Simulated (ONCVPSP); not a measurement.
## Building the ONCV potential for H (Z = 1) (PBEsol, scalar-relativistic).

hydrogen (H), optimised norm-conserving Vanderbilt (ONCV), made with ONCVPSP 4.0.1 (PBEsol, scalar-relativistic). Core none, reference 1s1. Waves: 1s: rc 0.80 bohr, ncon 5, nbas 9, qcut 7.1 1/bohr, 2 projectors, debl 1.5 Ha; p scattering state at 0.37 Ha: rc 0.85 bohr, ncon 4, nbas 8, qcut 9.9 1/bohr, 2 projectors, debl 3.7 Ha. Local part: polynomial inside 0.60 bohr (lpopt 5, dvloc0 1 Ha). Core correction: none.

All-electron outer shells of the reference configuration (PBEsol, scalar-relativistic, ld1.x):

```csv
shell,level (eV),outermost node (bohr),outermost maximum (bohr)
1s,-6.33,–,1.05
```

What the tests gave:

| Item | Value |
| --- | --- |
| Cutoffs needed | 23 Ha and 134 Ha (the cutoffs (Ha) at which the residual kinetic energy of the hardest occupied pseudo-wave falls to 1 and 0.1 mHa per electron) |
| Ghost test | no bound ghost flagged; no localised positive-energy state flagged |

Generation and tests took about 2 s on one core of a shared server CPU.
